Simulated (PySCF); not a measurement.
## A parent and its derivatives

Theory: TDDFT wB97X-D/def2-SVPD, vertical, gas phase, core orbitals frozen in the response (PySCF 2.14.0, density-fitted response routines). Geometries: GFN2-xTB; one conformer of each isolated species. Triplets are in the Tamm–Dancoff approximation.

Parent: `c1n[nH]cp1`, with lowest singlet excitation energy 5.84 eV, HOMO–LUMO gap 9.99 eV, LUMO energy 1.11 eV, mean static polarisability 58.4 au. Its spectrum: 212 nm (f 0.111); 212 nm (f 0.010); 200 nm (f 0.016); 193 nm (f 0.000); 188 nm (f 0.001).

Shifts from the parent:

```csv
change,SMILES,Δ S1 (eV),Δ gap (eV),Δ LUMO (eV),Δ α (au)
H replaced by vinyl,C=Cc1[nH]ncp1,-1.32,-1.61,-1.02,+28.2
H replaced by CN,N#Cc1[nH]ncp1,-0.71,-0.99,-1.69,+17.7
H replaced by SiH3,[SiH3]n1cpcn1,-0.18,-0.18,-0.10,+26.5
H replaced by cPr,c1nn(C2CC2)cp1,-0.16,-0.20,+0.03,+33.1
H replaced by nPr,CCCn1cpcn1,-0.15,-0.17,+0.12,+36.8
H replaced by CH3,Cc1[nH]ncp1,-0.13,-0.16,+0.14,+13.0
H replaced by Cl,Clc1n[nH]cp1,-0.21,-0.22,-0.37,+14.2
H replaced by C2H5,CCc1[nH]ncp1,-0.16,-0.20,+0.14,+24.9
```

Problem. Predict the same shifts for this change: H replaced by vinyl (`C=Cn1cpcn1`).

Solution. Δ lowest singlet excitation energy -0.81 eV, Δ HOMO–LUMO gap -1.06 eV, Δ LUMO energy -0.70 eV, Δ mean static polarisability +29.1 au. Spectrum: 247 nm (f 0.312); 230 nm (f 0.006); 213 nm (f 0.006); 198 nm (f 0.003); 198 nm (f 0.236). S1 falls most with H replaced by vinyl (-1.32 eV); all changes lower it. S1 is simply the lowest singlet of each species and needn't be the same kind of state throughout. Over these 9 changes the shifts of S1 and of the HOMO–LUMO gap correlate with r = 1.00.

Time and hardware: 10 timed runs behind this (TDDFT wB97X-D/def2-SVPD; inputs of 8 to 17 atoms) needed 18 s to 1.8 min of wall time each (median 49 s), on one thread of various Arm Neoverse and Intel Xeon processors (where recorded). Some hosts were shared with other jobs.
